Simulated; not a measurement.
Md80+, 21 electrons, occupied as [Ar] 3d3.

All-electron calculation, scalar-relativistic Kohn-Sham, PBEsol, spin-polarised, spherical densities, finite nucleus; open shells are filled with parallel spins first (spin-orbit coupling, left out, can overturn this in heavy ions); Fermi nuclear charge, rms radius 5.89 fm (estimated from 0.836 A^(1/3) + 0.57 fm). Program: a radial shooting solver on a logarithmic mesh with Libxc functionals.

Energy parts (eV):
| part | energy |
|---|---|
| total | -756178.01 |
| kinetic | 970820.87 |
| electron-nucleus | -1793181.77 |
| Hartree | 74083.18 |
| exchange-correlation | -7900.29 |

Orbitals (lengths in bohr, moments of r in powers of bohr):
1s up: occ. 1; eigenvalue (eV) -153127.3; <r^4> 1.170e-07
1s down: occ. 1; eigenvalue (eV) -153126.9; <r^4> 1.170e-07
2s up: occ. 1; eigenvalue (eV) -35169.71; <r^4> 0.00001486
2s down: occ. 1; eigenvalue (eV) -35148.65; <r^4> 0.00001483
2p up: occ. 3; eigenvalue (eV) -29509.70; <r^4> 0.00001486
2p down: occ. 3; eigenvalue (eV) -29490.55; <r^4> 0.00001482
3s up: occ. 1; eigenvalue (eV) -13499.66; <r^4> 0.0004443
3s down: occ. 1; eigenvalue (eV) -13470.69; <r^4> 0.0004459
3p up: occ. 3; eigenvalue (eV) -11904.65; <r^4> 0.0005368
3p down: occ. 3; eigenvalue (eV) -11877.24; <r^4> 0.0005392
3d up: occ. 3; eigenvalue (eV) -10882.95; <r^4> 0.0003815
3d down: occ. 0; eigenvalue (eV) -10848.47; <r^4> 0.0003841

The highest occupied level is 3d up at -10882.9 eV. The spin density at the nucleus is -454 e/bohr^3 (1s -74, 2s -1195, 3s 814).

Time and hardware: the run behind this took 0.12 s (wall time) on one thread (processor not recorded).
